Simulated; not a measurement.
Series TiX3: binding per atom (eV) at several levels, gas phase, relaxed structures. Binding counts from free atoms in the multiplicity of their measured ground term, without zero-point energy. A dash marks a value that wasn't run or was left out as unsound. The structures are stationary points that may keep the symmetry of their start. Correlated methods freeze inner cores and use unrestricted references for open shells.

```csv
species,state,geometry,PBE0-D4/def2-TZVP,PBE0-D4/def2-TZVPD,r2SCAN0-D4/def2-TZVP,BHLYP-D4/def2-TZVP,MP2/def2-TZVP
TiBr3,doublet,PBE-D4/def2-SVP,3.16,–,3.13,–,3.14
TiCl3,doublet,r2SCAN-D4/def2-SVP,3.57,3.57,–,3.25,–
TiF3,doublet,PBE-D4/def2-TZVP,4.65,4.66,4.53,4.26,4.80
TiMe3 (C3H9Ti),doublet,PBE-D4/def2-SVP,3.70,3.70,3.66,3.57,3.55
```

**Question.** Estimate the column for PBE0-D4/def2-SVP.

**Answer.** TiBr3 3.15; TiCl3 3.56; TiF3 4.66; TiMe3 (C3H9Ti) 3.72.

Cost: 31 timed runs behind this (inputs of 4 to 13 atoms) took 1.2 to 28 s of wall time each (median 7.5 s), on 4 threads of Arm Neoverse V1. The hosts were shared, and the program was a development build.
